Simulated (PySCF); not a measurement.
# Dipole response of Pa⁸⁵⁺ (protactinium, charge +85)

[He] 2s2 2p2, high-spin 3P determinant. Computed with PySCF 2.14 in an uncontracted even-tempered set (18 s from 73 bohr⁻², ratio 2.2; 13 p from 95 bohr⁻², ratio 2.2; 5 d from 350 bohr⁻², ratio 2.4; 5 f from 520 bohr⁻², ratio 2.4; 4 g from 780 bohr⁻², ratio 2.4), with scalar relativity by spin-free X2C-1e. Coupled (time-dependent) response in atomic units; α is the mean over directions.

```csv
method,mean α (bohr³),"α xx, yy, zz",C₆ (like pair),S(−4)
UHF,2.465e-05,"3.311e-05, 2.042e-05, 2.042e-05",8.194e-08,1.367e-09
PBE0,2.458e-05,"3.306e-05, 2.034e-05, 2.034e-05",8.164e-08,1.360e-09
```

S(−4) is the Cauchy moment in α(ω) = α(0) + S(−4) ω² + …

Spin-orbit coupling is absent.

α(iu) at UHF:

```csv
u (hartree),α(iu) (bohr³)
0,2.465e-05
20.0,2.412e-05
40.0,2.268e-05
80.0,1.859e-05
120,1.478e-05
160,1.197e-05
200,1.001e-05
300,7.208e-06
400,5.732e-06
600,4.055e-06
1000,2.332e-06
```

For an ion, C₆ is the dispersion term alone; charge-induced terms of lower order in 1/R come first.

The components differ because the open shell of this determinant is not spherical; for a pure term their mean is the scalar polarisability.

Spin-orbit coupling is strong in this species (close to jj coupling), so the high-spin LS determinant is a model state, not a physical level.
